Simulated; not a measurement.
Reactions of CH9BSi3, SMILES `B[SiH]1C[SiH2][SiH2]1`.

Isolated molecules relaxed with PBE0-D4/def2-TZVP; ΔE leaves out vibrations. CCSD(T)/CBS is the MP2 limit (def2-TZVPP, def2-QZVPP) plus CCSD(T) − MP2 in def2-TZVPP, frozen cores. This one scheme is used for every species, atoms too. DFT in def2-TZVPP. B3LYP here is the variant with VWN-RPA as its local correlation; programs differ in this. Open shells (•) are unrestricted, without spin–orbit coupling. Spin–orbit coupling would lower the free atoms: a little for B, C, Si. Each species was taken in one conformer, which may not be the lowest. Close contacts that the SMILES don't draw, and that count in the energies: S···B 2.10 Å in `BC([SiH3])=S`.

```csv
reaction,CCSD(T)/CBS(def2) (kcal/mol)
`B[SiH]1C[SiH2][SiH2]1` + `NC([SiH3])=S` → `N[SiH]1C[SiH2][SiH2]1` + `BC([SiH3])=S`,-14.4
`B[SiH]1C[SiH2][SiH2]1` + NH₃ → `N[SiH]1C[SiH2][SiH2]1` + BH₃,-7.0
`B[SiH]1C[SiH2][SiH2]1` → B• + C• + 9 H• + 3 Si•,?
`B[SiH]1C[SiH2][SiH2]1` → `[SiH3]C1B[SiH2][SiH2]1`,?
`B[SiH]1C[SiH2][SiH2]1` + H–F → `F[SiH]1C[SiH2][SiH2]1` + BH₃,-25.7
`B[SiH]1C[SiH2][SiH2]1` → `C[SiH2][SiH]1B[SiH2]1`,20.0
```

Question: Fill in the missing values. (An estimate is asked.)

Answer: Computed: `B[SiH]1C[SiH2][SiH2]1` → B• + C• + 9 H• + 3 Si•: +1089.9 kcal/mol; `B[SiH]1C[SiH2][SiH2]1` → `[SiH3]C1B[SiH2][SiH2]1`: +2.2 kcal/mol.

Largest T1 diagnostic: 0.020, for `BC([SiH3])=S`.

Wall times of runs on species here (2 to 14 atoms): PBE0-D4/def2-TZVPP single point (10 runs), 0.15 to 6 s each; CCSD(T)/def2-TZVPP single point (10 runs), 0.25 s to 18 min each. They ran on 2 to 4 threads of various AMD EPYC, Arm Neoverse and Intel Xeon processors (where recorded). Some hosts were shared, and the program was a development build.
